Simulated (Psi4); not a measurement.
Input for Psi4:
```
memory 2 GB

molecule {
1 1
  N    -0.00000000   -0.00000000   -0.56106207
  O     0.00000000    0.00000000    0.49092931
}

set basis 6-311g**

energy('mp3')
print_variables()
```

### Question
What does this run give for the total energy, MP2 correlation energy, number of basis functions, nuclear repulsion energy?

### Answer

The total energy is -129.323980 Ha. The MP2 correlation energy is -0.3914 Eh. The number of basis functions comes out as 36. The nuclear repulsion energy comes out as 28.1694 Eh.
